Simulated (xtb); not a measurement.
xtb was given this input:
```
$ xtb mol.xyz --gfn 2 --chrg 1 --uhf 1 --etemp 3000 --json

# file mol.xyz
3

C     -0.00000000    -0.00000000    -0.72004593
N      0.00000000     0.00000000     0.40993120
H      0.00000000     0.00000000     1.45075717
```

### Question
What does this run give for the partial charges in atom order, total energy (a free energy at this electronic temperature)?

### Answer

```
Item                                                                             Value
-----------------------------------------------------------  -------------------------
partial charges in atom order                                C1 0.36, N2 0.19, H3 0.45
total energy (a free energy at this electronic temperature)                 -4.8551 Eh
```
